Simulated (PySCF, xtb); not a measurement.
Ga(H)(Cl)2(NH3) (Cl2GaH4N), SMILES N.[Cl][GaH][Cl] (of its parts, which are bonded in the computed structure), neutral, multiplicity 1.

xtb with GFN2-xTB at its own geometry gives an orbital gap of 6.65 eV and a dipole moment of 6.02 D.

Geometry: PBE0-D3(BJ)/def2-SVP. The structure was generated by enumeration; whether it is a known compound was not checked.

Problem. What does CAM-B3LYP/def2-TZVP (PySCF) give? (An estimate is asked for; the answer gives what the named calculation found.)

Solution. gap 10.05 eV (levels -9.61 and 0.44 eV), dipole 6.07 D.
